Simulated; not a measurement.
Reaction (substitution at a C–N bond): `C#CNC(C)=O` + `O[SiH2]F` → `CC(=O)O[SiH2]F` + `C#CN`

Calculated with an electronic-structure code (gas phase, PBE0-D4/def2-TZVP geometries, no zero-point term in ΔE). CCSD(T)/CBS is the MP2 limit (def2-TZVPP, def2-QZVPP) plus CCSD(T) − MP2 in def2-TZVPP, frozen cores. This one scheme is used for every species. Functionals use def2-TZVPP. Each species was taken in one conformer, which may not be the lowest.

`C#CNC(C)=O`:

```xyz
11

C    -1.683    2.326    0.753
C    -1.194    1.289    0.405
N    -0.655    0.125    0.013
C     0.708   -0.137    0.053
C     1.088   -1.487   -0.494
O     1.502    0.664    0.467
H    -2.111    3.248    1.065
H    -1.273   -0.586   -0.342
H     1.420   -1.364   -1.528
H     0.270   -2.208   -0.475
H     1.928   -1.871    0.083
```

`O[SiH2]F`:

```xyz
6

O    -0.319   -0.660    1.040
Si    0.219    0.052   -0.323
F     0.745    1.529   -0.026
H    -1.142   -0.361    1.428
H     1.358   -0.758   -0.792
H    -0.861    0.198   -1.327
```

`CC(=O)O[SiH2]F`:

```xyz
11

C     1.689   -0.934    0.356
C     0.538   -0.219   -0.263
O     0.432    0.076   -1.430
O    -0.434    0.097    0.602
Si   -1.715    0.903   -0.144
F    -2.709    1.158    1.073
H     2.440   -1.154   -0.399
H     1.338   -1.857    0.821
H     2.118   -0.317    1.149
H    -1.291    2.217   -0.657
H    -2.404    0.029   -1.109
```

`C#CN`:

```xyz
6

C    -0.497    0.910    1.008
C    -0.034    0.135    0.214
N     0.531   -0.745   -0.630
H    -0.909    1.595    1.707
H    -0.033   -1.555   -0.841
H     0.942   -0.340   -1.457
```

```tsv
level	ΔE (kcal/mol)	difference from CCSD(T)/CBS
PBE-D4	1.4	0.2
r2SCAN-D4	0.8	-0.4
ωB97X-V	-0.1	-1.3
ωB97M-V	-0.1	-1.3
B2PLYP	1.5	0.3
PBE	1.4	0.2
r2SCAN	0.8	-0.4
PBE0	1.0	-0.2
HF/def2-TZVPP	-0.5	-1.7
MP2/def2-TZVPP	2.0	0.8
SCS-MP2/def2-TZVPP	1.6	0.4
CCSD/def2-TZVPP	0.7	-0.5
HF/def2-QZVPP	-0.4	-1.6
MP2/def2-QZVPP	2.4	1.2
HF/CBS(def2)	-0.4	-1.6
MP2/CBS(def2)	2.5	1.3
CCSD(T)/CBS	1.2	0
```

Largest T1 diagnostic among the species: 0.015.

In def2-TZVPP, CCSD(T) changes the Hartree–Fock value by +1.2 kcal/mol (the triples alone add +0.1 kcal/mol) and MP2 changes it by +2.5 kcal/mol.

CCSD(T)/CBS has its own doubt, a few kJ/mol and more with outer-core shells, so smaller differences from it don't rank the levels.

Wall-clock times of runs on species here (6 to 11 atoms): PBE0-D4/def2-TZVPP single point (4 runs), 0.6 to 5.5 s each on 2 to 4 threads; r2SCAN-D4/def2-TZVPP single point (4 runs), 0.95 to 9 s each on 2 to 4 threads; wB97X-V/def2-TZVPP single point (4 runs), 1.6 to 14 s each on 2 to 4 threads; PBE0-D4/def2-TZVP relaxation (4 runs), 4.1 to 55 s each on 2 to 4 threads; PBE0-D4/def2-TZVP vibrational analysis (3 runs), 15 s to 4.9 min each on 2 to 4 threads; CCSD(T)/def2-QZVPP single point, 2.9 min on 2 threads. They ran on Arm Neoverse N1 or Arm Neoverse V1 (where recorded). Some hosts were shared, so the times are rough. The program was a development build.
